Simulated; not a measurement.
Reactions of `F[SiH]1C[N]1[GeH3]`.

Gas-phase electronic energies from the program, PBE0-D4/def2-TZVP geometries. CCSD(T)/CBS adds triple-zeta CCSD(T) − MP2 to the extrapolated MP2 energy (def2 sets, frozen cores). This one scheme is used for every species, atoms too. Open shells (•) are unrestricted, without spin–orbit coupling. Spin–orbit coupling would lower the free atoms: a little for C, F, Si; clearly for Ge. Bonds to Ge are less sure, by a few kJ/mol each and by 10 to 20 or more in all where they break to atoms, as the def2 sets lack core-valence functions. Scalar relativity is left out up to krypton. Each species was taken in one conformer, which may not be the lowest.

```csv
reaction,CCSD/CBS(def2) (kcal/mol),CCSD(T)/CBS(def2) (kcal/mol)
`F[SiH]1C[N]1[GeH3]` + `OC(O)=S` → `OC(=S)[O][GeH3]` + `F[SiH]1CN1`,-1.8,-1.8
`F[SiH]1C[N]1[GeH3]` + `C1=CN1` → `[GeH3][N]1C=C1` + `F[SiH]1CN1`,10.0,9.5
`F[SiH]1C[N]1[GeH3]` + `BC=O` → `O=C[BH][GeH3]` + `F[SiH]1CN1`,5.9,5.7
`F[SiH]1C[N]1[GeH3]` → `N[C]1(F)[SiH2][GeH2]1`,65.3,63.5
`F[SiH]1C[N]1[GeH3]` + acetic acid → `CC(=O)[O][GeH3]` + `F[SiH]1CN1`,-1.6,-1.8
`F[SiH]1C[N]1[GeH3]` + CH₃SH → `C[S][GeH3]` + `F[SiH]1CN1`,-4.2,-4.4
`F[SiH]1C[N]1[GeH3]` → C• + F• + Ge• + 6 H• + N• + Si•,881.5,895.4
`F[SiH]1C[N]1[GeH3]` + `N=CF` → `N=[C](F)[GeH3]` + `F[SiH]1CN1`,10.7,10.4
`F[SiH]1C[N]1[GeH3]` → `F[SiH]1CN1` + `[GeH2]`,45.4,46.6
`F[SiH]1C[N]1[GeH3]` → `N[Si@H]1[GeH2][C@@H]1F`,44.8,43.5
```

Largest T1 diagnostic: 0.021, for `BC=O`.

Wall-clock times of runs on species here (3 to 11 atoms): PBE0-D4/def2-TZVP relaxation (17 runs), 2.7 s to 1.8 min each; PBE0-D4/def2-TZVP vibrational analysis (14 runs), 3 s to 3.7 min each. They ran on 2 to 4 threads of various AMD EPYC, Arm Neoverse and Intel Xeon processors (where recorded). Some hosts were shared, and the program was a development build.
